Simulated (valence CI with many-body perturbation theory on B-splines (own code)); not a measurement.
Values are calculated unless marked as measured or tabulated.
Ra49+: what the settings do

Level of theory: configuration interaction combined with many-body perturbation theory (CI+MBPT): three valence electrons over a frozen Dirac-Fock core [Kr], a basis of 6 s, 6 p, 5 d, 5 f, 1 g functions for each j, with the one-electron correlation potential Σ1 (screened to all orders), the two-electron term Σ2, the three-electron term Σ3, Breit, model QED; selected single and double excitations, second order for the rest, scaled by the run's own slope (own B-spline code, finite nucleus).

The last digits are not significant, and no measured levels were compared; by estimate large intervals hold to a few tenths of a per cent, small ones and those within an open d or f shell to about a per cent. Only levels of the ground parity were solved; by the run's estimate the other parity begins above the list, which can be wrong where configurations are misplaced.

The reference run has the lowest level (4d3/2^3) J=3/2 and an ionisation energy of 2732.91 eV. Its largest variational space holds 2405 state functions.

Levels are named by their leading jj configuration (3d3/2^4 stands for four electrons in 3d with j = 3/2), which in mixed levels can hold well under half, so a name can repeat and another be missing. Letters in brackets count levels of one name in rising energy.

Changed runs:
A. orbitals per symmetry with explicit Σ2 and valence Breit (the others get mean screening factors) 5 → 4
B. screening of Σ1 on → off
C. hole-hole ladder in Σ2 on → off
D. size limit of the variational space 10000 → 100; second order for the rest on → off (bad on purpose)

Excitation energies of the reference run in cm⁻¹, and shifts in cm⁻¹:

| Level | Reference | A | B | C | D |
| --- | --- | --- | --- | --- | --- |
| (4d3/2^2 4d5/2) J=5/2 [a] | 341136 | -4.8 | +312 | -2402 | +59 |
| (4d3/2^2 4d5/2) J=3/2 | 363675 | -3.4 | +308 | -1230 | +203 |
| (4d3/2^2 4d5/2) J=9/2 | 384250 | +12 | +312 | -3704 | +110 |
| (4d3/2^2 4d5/2) J=7/2 | 384443 | +6.5 | +314 | -2473 | +255 |
| (4d3/2^2 4d5/2) J=1/2 | 386100 | -2.7 | +309 | -152 | -474 |
| (4d3/2^2 4d5/2) J=5/2 [b] | 479920 | +27 | +315 | +2246 | +1100 |
| (4d3/2 4d5/2^2) J=7/2 [a] | 718218 | +4.4 | +619 | -3047 | -129 |
| (4d3/2 4d5/2^2) J=9/2 | 739460 | +9.0 | +623 | -3767 | -110 |
| (4d3/2 4d5/2^2) J=3/2 [a] | 756066 | +10 | +619 | +68 | +150 |
| (4d3/2 4d5/2^2) J=1/2 | 768492 | +6.7 | +620 | +399 | -459 |
| (4d3/2 4d5/2^2) J=5/2 [a] | 770834 | +12 | +616 | -829 | +373 |
| (4d3/2 4d5/2^2) J=11/2 | 778103 | +24 | +623 | -4628 | -596 |
| Ionisation energy (eV) | 2732.91 | +0.0037 | +0.21 | -0.51 | -0.10 |

Timing: 5 timed runs behind this needed 32 to 35 s of wall time each (median 33 s), on one thread of Arm Neoverse V1. The hosts were shared with other jobs.
